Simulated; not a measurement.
Reactions of `O[SiH2][GeH3]`.

Computed with an electronic-structure code on PBE0-D4/def2-TZVP structures; ΔE is electronic, products minus reactants. CCSD(T)/CBS is the MP2 limit (def2-TZVPP, def2-QZVPP) plus CCSD(T) − MP2 in def2-TZVPP, frozen cores. This one scheme is used for every species. Functionals use def2-TZVPP. For Ge outer-core shells are correlated without core-valence functions, which leaves a few kJ/mol of doubt a bond. Scalar relativity is left out up to krypton. Each species was taken in one conformer, which may not be the lowest.

```csv
reaction,CCSD(T)/CBS(def2) (kJ/mol)
`O[SiH2][GeH3]` + `O[SiH2]S` → `O[SiH2][S][GeH3]` + `O[SiH3]`,?
`O[SiH2][GeH3]` + `C[SiH](N)O` → `C[SiH](O)N[SiH2]O` + GeH₄,-72
`O[SiH2][GeH3]` + `NC(=O)S` → `O=C(S)[NH][GeH3]` + `O[SiH3]`,?
`O[SiH2][GeH3]` + `N[Si](O)(Cl)Cl` → `O[SiH2]N[Si](O)(Cl)Cl` + GeH₄,-70
`O[SiH2][GeH3]` + CH₃SH → `CS[SiH2][GeH3]` + H₂O,17
`O[SiH2][GeH3]` + `N[SiH](F)Cl` → `F[SiH](Cl)[NH][GeH3]` + `O[SiH3]`,?
`O[SiH2][GeH3]` + `CNC` → `CN(C)[SiH2]O` + GeH₄,-59
`O[SiH2][GeH3]` + `FC(F)([SiH3])Cl` → `O[SiH]([SiH3])[GeH3]` + `FC(F)Cl`,-26
`O[SiH2][GeH3]` + `N[SiH2][SiH3]` → `O[SiH2]N[SiH2][SiH3]` + GeH₄,-72
`O[SiH2][GeH3]` + `CO[SiH2]S` → `CO[SiH2][S][GeH3]` + `O[SiH3]`,-43
```

Fill in the missing values. (An estimate is asked.)

The calculation gave: `O[SiH2][GeH3]` + `O[SiH2]S` → `O[SiH2][S][GeH3]` + `O[SiH3]`: -36.5 kJ/mol; `O[SiH2][GeH3]` + `NC(=O)S` → `O=C(S)[NH][GeH3]` + `O[SiH3]`: -15.7 kJ/mol; `O[SiH2][GeH3]` + `N[SiH](F)Cl` → `F[SiH](Cl)[NH][GeH3]` + `O[SiH3]`: -0.3 kJ/mol.

Largest T1 diagnostic: 0.015, for `NC(=O)S`.

Wall times of runs on species here (3 to 15 atoms): PBE0-D4/def2-TZVPP single point (25 runs), 0.2 to 13 s each on 2 to 4 threads, plus one NVIDIA H100 GPU for 4 of the runs; PBE0-D4/def2-TZVP vibrational analysis (15 runs), 0.8 s to 4 min each on 2 to 4 threads, plus one NVIDIA H100 GPU for one of the runs. They ran on various AMD EPYC, Arm Neoverse and Intel Xeon processors (where recorded). Some hosts and some GPUs were shared, so the times are rough. The program was a development build.
